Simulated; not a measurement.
Reactions of FH₆NSSi₂ (`N[SiH2]S[SiH2]F`).

Gas-phase electronic energies from the program, PBE0-D4/def2-TZVP geometries. CCSD(T)/CBS adds triple-zeta CCSD(T) − MP2 to the extrapolated MP2 energy (def2 sets, frozen cores). This one scheme is used for every species. Functionals use def2-TZVPP. B3LYP here is the variant with VWN-RPA as its local correlation; programs differ in this. For Ge outer-core shells are correlated without core-valence functions, which leaves a few kJ/mol of doubt a bond. Scalar relativity is left out up to krypton. Each species was taken in one conformer, which may not be the lowest.

```tsv
reaction	CCSD(T)/CBS(def2) (kJ/mol)
`N[SiH2]S[SiH2]F` + `O[SiH2][SiH3]` → `F[SiH2]O[SiH2][SiH3]` + `N[SiH2]S`	-55
`N[SiH2]S[SiH2]F` + H–F → `F[SiH2]F` + `N[SiH2]S`	-73
`N[SiH2]S[SiH2]F` + `N[SiH2][SiH3]` → `F[SiH2]N[SiH2][SiH3]` + `N[SiH2]S`	?
`N[SiH2]S[SiH2]F` + `CN[SiH2]F` → `CN([SiH2]F)[SiH2]F` + `N[SiH2]S`	3
`N[SiH2]S[SiH2]F` + `C[NH][GeH3]` → `C[N]([GeH3])[SiH2]F` + `N[SiH2]S`	?
`N[SiH2]S[SiH2]F` + `BC(=C)S` → `BC(=C)S[SiH2]F` + `N[SiH2]S`	16
```

**Question.** Fill in the missing values. (An estimate is asked.)

**Answer.** The calculation gave: `N[SiH2]S[SiH2]F` + `N[SiH2][SiH3]` → `F[SiH2]N[SiH2][SiH3]` + `N[SiH2]S`: -5.9 kJ/mol; `N[SiH2]S[SiH2]F` + `C[NH][GeH3]` → `C[N]([GeH3])[SiH2]F` + `N[SiH2]S`: -9.2 kJ/mol.

Largest T1 diagnostic: 0.012, for `BC(=C)S[SiH2]F`.

Wall times of runs on species here: PBE0-D4/def2-TZVP vibrational analysis (8 runs), 1.2 s to 3.2 min each. They ran on 2 to 4 threads of various AMD EPYC and Arm Neoverse processors (where recorded), plus one NVIDIA H100 GPU for one of the runs. Some shared hosts and GPUs; development build.
